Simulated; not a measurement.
`[SiH3]C1O[SiH2]O1` + `[CH3][SbH][CH3]` → `[CH3][Sb]([CH3])[SiH3]` + `C1O[SiH2]O1`  (formal exchange of groups at the Si–C bond)

Isolated molecules relaxed with PBE0-D4/def2-TZVP; ΔE leaves out vibrations. CCSD(T)/CBS is the MP2 limit (def2-TZVPP, def2-QZVPP) plus CCSD(T) − MP2 in def2-TZVPP, frozen cores. DFT in def2-TZVPP. B3LYP here is the variant with VWN-RPA as its local correlation; programs differ in this. Elements past krypton have def2 core potentials. For Sb outer-core shells are correlated without core-valence functions, which leaves a few kJ/mol of doubt a bond.

```tsv
level	ΔE (kJ/mol)	difference from CCSD(T)/CBS
PBE-D4	-60.3	-1.7
r2SCAN-D4	-57.4	1.2
PBE0-D4	-62.8	-4.2
B3LYP-D4	-54.3	4.3
ωB97M-V	-52.2	6.4
B2PLYP	-54.5	4.1
PBE	-59.4	-0.8
r2SCAN	-57.1	1.5
B3LYP	-52.9	5.7
HF/def2-TZVPP	-53.3	5.3
MP2/def2-TZVPP	-60.1	-1.5
SCS-MP2/def2-TZVPP	-55.4	3.2
HF/def2-QZVPP	-53.0	5.6
MP2/def2-QZVPP	-62.3	-3.7
HF/CBS(def2)	-52.9	5.7
CCSD/CBS(def2)	-58.2	0.4
CCSD(T)/CBS	-58.6	0
```

Largest T1 diagnostic among the species: 0.013.

CCSD(T)/CBS has its own doubt, a few kJ/mol and more with outer-core shells, so smaller differences from it don't rank the levels.

Wall times of runs on species here (8 to 13 atoms): PBE-D4/def2-TZVPP single point (4 runs), 1.9 to 5.5 s each; PBE0-D4/def2-TZVP vibrational analysis (3 runs), 49 s to 6.4 min each. They ran on 2 to 4 threads of Arm Neoverse V2 (where recorded). Some hosts were shared, and the program was a development build.
